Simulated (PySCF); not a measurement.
NICS in rings of unrelated molecules.

NICS is the negative of the GIAO shielding at a point without a nucleus: at the ring centre (0) and 1 Å above and below it (1); zz is the component along the ring normal. Level: GIAO PBE0/pcSseg-1 (PySCF, non-relativistic, gas phase) on the GFN2-xTB geometries, one conformer each. Atom numbers follow the mapped SMILES.

Task: Order these rings by mean NICS(1)zz, lowest (most negative) first (ppm).
A. ring N6–C7–C8–N9–Si10 in `[F:1][C:2]([F:3])([F:4])[CH2:5][N:6]1[CH2:7][CH2:8][NH:9][SiH2:10]1`
B. ring C4–C5–C6–C7–C9–C10 in `[CH3:1][C:2](=[O:3])[c:4]1[cH:5][cH:6][c:7]([SH:8])[cH:9][cH:10]1`
C. ring C3–N4–N5–C6–O7 in `[CH3:1][CH2:2][c:3]1[n:4][n:5][cH:6][o:7]1`
D. ring C1–C2–N3–N4–C8 in `[CH2:1]1[CH2:2][NH:3][N:4]([CH:5]2[CH2:6][CH2:7]2)[CH2:8]1`
E. ring C6–C7–C8 in `[CH2:1]=[CH:2][CH2:3][NH:4][NH:5][CH:6]1[CH2:7][CH2:8]1`
F. ring C2–C3–C4–C5–P10–C11 in `[CH3:1][c:2]1[cH:3][cH:4][c:5]([C:6]([F:7])([F:8])[F:9])[p:10][cH:11]1`
G. ring N5–C6–C7–C8–N11 in `[CH3:1][C:2]([CH3:3])([CH3:4])[n:5]1[cH:6][cH:7][c:8]([C:9]#[N:10])[n:11]1`

Result: G (-29.9), C (-27.9), F (-25.8), B (-24.5), E (-20.9), D (-6.4), A (-2.7).

```tsv
SMILES	ring	NICS(0)	NICS(1)	NICS(1)zz	HOMA	rms pucker (Å)	ring atoms with four or more neighbours
CC(C)(C)n1ccc(C#N)n1	5-membered ring with 2 N; formal bonds all aromatic	-13.9	-12.2	-29.9	0.95	0.00	0
CCc1nnco1	5-membered ring with 2 N and O; formal bonds all aromatic	-10.4	-10.7	-27.9	0.43	0.00	0
Cc1ccc(C(F)(F)F)pc1	6-membered ring with P; formal bonds all aromatic	-7.7	-10.6	-25.8	0.93	0.00	0
CC(=O)c1ccc(S)cc1	6-membered carbocycle; formal bonds all aromatic	-7.8	-10.4	-24.5	0.98	0.00	0
C=CCNNC1CC1	3-membered carbocycle; formal bonds all single	-41.0	-8.5	-20.9	–	0.00	3
C1CNN(C2CC2)C1	5-membered ring with 2 N; formal bonds all single	-8.9	-4.7	-6.4	–	0.17	3
FC(F)(F)CN1CCN[SiH2]1	5-membered ring with 2 N and Si; formal bonds all single	-7.6	-2.7	-2.7	–	0.15	3
```

NICS(0) gives another order. The isotropic NICS(1) gives the same order. Over the 4 rings with a HOMA value its correlation coefficient with NICS(1)zz is 0.28. HOMA uses Krygowski's 1993 parameters; it is left out where a ring has a four-coordinate atom, a triple bond, no multiple bond or a kind of bond without parameters. NICS(1) and NICS(1)zz are means over the two faces.

Cost: 7 timed runs behind this (PBE0/pcSseg-1 NMR shielding; inputs of 13 to 22 atoms) took 16 s to 2.5 min of wall time each (median 46 s), on one thread of various Arm Neoverse and Intel Xeon processors (where recorded). Some hosts were shared, so the times are rough.
